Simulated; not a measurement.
Input (revPBE/def2-TZVPD):

Input:
```yaml
crystal:
  periodic: [false, false, false]
  atoms:
    - {symbol: C, position_ang: [2.32392547, -0.13072028, 0.28627980]}
    - {symbol: C, position_ang: [0.98496526, -0.32276563, 0.21932476]}
    - {symbol: C, position_ang: [0.06429421, 0.65095086, -0.23198067]}
    - {symbol: C, position_ang: [-1.33674077, 0.49584399, -0.31884094]}
    - {symbol: C, position_ang: [-2.06812010, -0.60432030, 0.00935337]}
    - {symbol: H, position_ang: [2.99016038, -0.90565843, 0.63863426]}
    - {symbol: H, position_ang: [2.77196921, 0.80948181, -0.01235026]}
    - {symbol: H, position_ang: [0.59193334, -1.28493173, 0.53164738]}
    - {symbol: H, position_ang: [0.47594588, 1.60623471, -0.53987106]}
    - {symbol: H, position_ang: [-1.88135917, 1.35824258, -0.69077543]}
    - {symbol: H, position_ang: [-3.14333062, -0.60644307, -0.10015546]}
    - {symbol: H, position_ang: [-1.61526338, -1.51085775, 0.38805268]}
basis:
  gaussian:
    orbitals: def2-TZVPD
hamiltonian:
  xc: {name: revPBE}
magnetization: {spin_polarized: true, initial_magnetization: 1}
output: {forces: true}
```

End of the output:

```
integrals: 0.14 GiB planned
1227 factors; their error is unknown
mean field: 1.59 GiB planned
mean field evaluation 1: about -5284.1777 eV, gradient 5.1e1 eV
mean field evaluation 2: about -5266.0255 eV, gradient 7.5e1 eV
mean field evaluation 4: about -5296.9292 eV, gradient 1.2e1 eV
mean field evaluation 8: about -5297.7064 eV, gradient 2.6e-1 eV
mean field evaluation 16: about -5297.6417 eV, gradient 7.0e-3 eV
mean field -5297.64168852 eV, -194.6847411824 hartree, gradient 3.5e-5 eV, S^2 0.771893; 0 other end points of the search recorded, 0 dependent functions left out
the calculation of the forces begins
reference -5297.64174991 eV, -194.6847434385 hartree; 19, 18 occupied and 229, 230 virtual orbitals, 1227 factors
Total energy: -5297.64174991 eV, -194.6847434385 hartree
Atom 0 at     2.323925    -0.130720     0.286280 Å, force     0.368838     0.028922     0.027232 eV/Å
Atom 1 at     0.984965    -0.322766     0.219325 Å, force    -0.267541    -0.034002    -0.014981 eV/Å
Atom 2 at     0.064294     0.650951    -0.231981 Å, force     0.023278     0.015395    -0.003255 eV/Å
Atom 3 at    -1.336741     0.495844    -0.318841 Å, force     0.082426     0.211847    -0.069188 eV/Å
Atom 4 at    -2.068120    -0.604320     0.009353 Å, force    -0.204006    -0.242279     0.067870 eV/Å
Atom 5 at     2.990160    -0.905658     0.638634 Å, force     0.223893    -0.236170     0.109522 eV/Å
Atom 6 at     2.771969     0.809482    -0.012350 Å, force     0.158659     0.282582    -0.087293 eV/Å
Atom 7 at     0.591933    -1.284932     0.531647 Å, force    -0.105894    -0.301478     0.099631 eV/Å
Atom 8 at     0.475946     1.606235    -0.539871 Å, force     0.126961     0.304530    -0.098589 eV/Å
Atom 9 at    -1.881359     1.358243    -0.690775 Å, force    -0.173680     0.275783    -0.118890 eV/Å
Atom 10 at    -3.143331    -0.606443    -0.100155 Å, force    -0.340042    -0.013988    -0.029752 eV/Å
Atom 11 at    -1.615263    -1.510858     0.388053 Å, force     0.107110    -0.291143     0.117691 eV/Å
Dipole moment:     0.009067     0.007027    -0.001645 e Å
```
